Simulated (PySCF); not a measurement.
At (astatine, neutral) across methods

[Xe] 4f14 5d10 6s1 6p6, 2S determinant (an excited configuration). Computed with PySCF 2.14 in x2c-TZVPPall (11s7p6d3f, 83 functions), with scalar relativity by spin-free X2C-1e.

```tsv
method	E (hartree)	mean ε 6s α (eV)	mean ε 6p α (eV)	mean ε 6p β (eV)	Σ⟨r²⟩ (bohr²)	⟨S²⟩
UHF	-22866.61183	-28.330	-11.810	-9.181	78.83	0.780
r2SCAN	-22873.05	-21.362	-7.989	-7.209	77.54	0.757
PBE0	-22872.84	-22.643	-8.809	-7.840	77.49	0.755
LDA	-22859.67	-20.718	-7.697	-7.230	77.38	0.751
PBE	-22873.19	-20.451	-7.542	-7.010	77.48	0.752
CAM-B3LYP	-22874.27	-24.316	-10.024	-8.978	77.64	0.754
wB97X-V	-22873.14	-25.497	-11.028	-9.893	77.40	0.754
B97-3	-22872.50	-22.759	-8.837	-7.794	77.64	0.756
```

Spin-orbit coupling, which splits the p, d and f shells strongly at this Z, is absent.
